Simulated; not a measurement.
Ideal-gas functions of `FC(F)(F)O[SiH3]` at 800 K and 1 bar, from a frequency run at PBE0-D4/def2-TZVP.

Molar mass 116.11 g/mol, point group C1 (symmetry number 1), electronic degeneracy 1, moments of inertia 94.115, 267.301, 267.531 u Å². Harmonic wavenumbers (cm⁻¹, unscaled): 34, 91, 146, 402, 431, 537, 616, 626, 719, 742, 789, 944, 953, 957, 1024, 1191, 1241, 1334, 2257, 2267, 2285.

Use S(trans) = R[1.5 ln M + 2.5 ln T − 1.1517]; rotational temperatures θ = 24.2544 K / I; S(rot) = R[ln(√π/σ · √(T³/θAθBθC)) + 1.5]; for each mode x = 1.438777 ν̃/T, S = R[x/(eˣ − 1) − ln(1 − e⁻ˣ)] and H = RT x/(eˣ − 1); 1 cm⁻¹ = 0.0119627 kJ/mol; R = 8.31446 J/(mol·K).

Problem. By hand: the entropy, in J/(mol·K).

Solution. Translation 188.7. Rotation: θ = 0.2577, 0.0907, 0.0907 K, giving 126.2. Vibration, mode by mode: 31.55, 23.37, 19.46, 11.19, 10.64, 8.92, 7.88, 7.75, 6.73, 6.51, 6.07, 4.85, 4.78, 4.76, 4.32, 3.41, 3.18, 2.78, 0.74, 0.73, 0.71, in all 170.3. Electronic 0.0. Sum 485.2 J/(mol·K).

Problem. By hand: H − E and G − E in kJ/mol, counted from the electronic energy.

Solution. Zero-point energy ½ × 19586 × 0.0119627 = 117.2; thermal vibration 64.5; translation, rotation and pV give 4 RT = 26.6. H − E = 208.3 kJ/mol, and G − E = 208.3 − 800 × 485.2/1000 = -179.9 kJ/mol.

Vibration gives 35 % of the entropy, 74.4 J/(mol·K) of it from the modes under 150 cm⁻¹: soft modes count most, and the harmonic formula is weakest for them. The sum counts one conformer and one mirror image; others add a mixing term.

Wall-clock times of runs on this molecule (9 atoms): PBE0-D4/def2-TZVP relaxation, 48 s; PBE0-D4/def2-TZVP vibrational analysis, 2.3 min. They ran on 4 threads of Arm Neoverse V1. The hosts were shared, so the times are rough. The program was a development build.
